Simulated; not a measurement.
Ionisation ladder of osmium, from Os to Os21+. Each ion is in the ground configuration listed by NIST, and IE = E(next ion) - E(this ion). Calculated with a radial shooting solver on a logarithmic mesh with Libxc functionals: non-relativistic Kohn-Sham, PBE, spin-polarised, spherical densities, point nucleus; open shells are filled with parallel spins first (spin-orbit coupling, left out, can overturn this in heavy ions); relativity is left out, which matters for an element this heavy.

| species | configuration | E (hartree) | IE, Delta-SCF (eV) | IE, NIST (eV) | kind | error (eV) |
|---|---|---|---|---|---|---|
| Os | [Xe] 4f14 5d6 6s2 | -16294.3511 | 7.162 | 8.438 | exp. | -1.276 |
| Os+ | [Xe] 4f14 5d6 6s1 | -16294.0879 | 15.387 | 17 | semi-emp. | -1.613 |
| Os2+ | [Xe] 4f14 5d6 | -16293.5224 | 27.671 | 25 | theory | +2.671 |
| Os3+ | [Xe] 4f14 5d5 | -16292.5055 | 43.943 | 41 | theory | +2.943 |
| Os4+ | [Xe] 4f14 5d4 | -16290.8907 | 57.649 | 55 | theory | +2.649 |
| Os5+ | [Xe] 4f14 5d3 | -16288.7721 | 72.102 | 70 | theory | +2.002 |
| Os6+ | [Xe] 4f14 5d2 | -16286.1224 | 87.192 | 85 | theory | +2.092 |
| Os7+ | [Xe] 4f14 5d1 | -16282.9181 | 102.82 | 102.0 | semi-emp. | +0.8 |
| Os8+ | [Xe] 4f14 | -16279.1395 | 167.19 | 168.7 | semi-emp. | -1.5 |
| Os9+ | [Kr] 4d10 4f14 5s2 5p5 | -16272.9955 | 186.13 | 190 | theory | -3.9 |
| Os10+ | [Kr] 4d10 4f14 5s2 5p4 | -16266.1552 | 205.26 | 213 | theory | -7.7 |
| Os11+ | [Kr] 4d10 4f14 5s2 5p3 | -16258.6120 | 229.65 | 235 | theory | -5.4 |
| Os12+ | [Kr] 4d10 4f14 5s2 5p2 | -16250.1726 | 291.48 | 269 | theory | +22.5 |
| Os13+ | [Kr] 4d10 4f13 5s2 5p2 | -16239.4609 | 228.67 | 298 | theory | -69.3 |
| Os14+ | [Kr] 4d10 4f14 5s2 | -16231.0574 | 342.89 | 322 | theory | +20.9 |
| Os15+ | [Kr] 4d10 4f13 5s2 | -16218.4566 | 380.73 | 367 | theory | +13.7 |
| Os16+ | [Kr] 4d10 4f12 5s2 | -16204.4651 | 377.23 | 410 | theory | -32.8 |
| Os17+ | [Kr] 4d10 4f12 5s1 | -16190.6020 | 403.06 | 436 | theory | -32.9 |
| Os18+ | [Kr] 4d10 4f12 | -16175.7899 | 477.20 | 470 | theory | +7.2 |
| Os19+ | [Kr] 4d10 4f11 | -16158.2533 | 518.88 | 520 | theory | -1.1 |
| Os20+ | [Kr] 4d10 4f10 | -16139.1848 | 561.72 | 570 | theory | -8.3 |
| Os21+ | [Kr] 4d10 4f9 | -16118.5419 | 605.69 | 620 | theory | -14.3 |

Reference values: NIST Atomic Spectra Database (exp. = measured, semi-emp. = semi-empirical, theory = theoretical value adopted there). Errors are taken from the NIST values before rounding. The ionisation energy per charge of the ion left behind rises most, in proportion, at Os8+ ([Xe] 4f14), from 12.853 to 18.576 eV. Against the entries that are not theoretical the mean signed error is -6.2 % and the largest -15.1 %. Relativity is left out here, which matters for elements this heavy. Open shells are spherical and high-spin; term and fine-structure splittings are not resolved. Where the value falls from one ion to the next, the NIST configurations are not the lowest of this model.

Cost: 23 timed runs behind this took 0.16 to 3 s of wall time each (median 0.2 s), on one thread (processor not recorded).
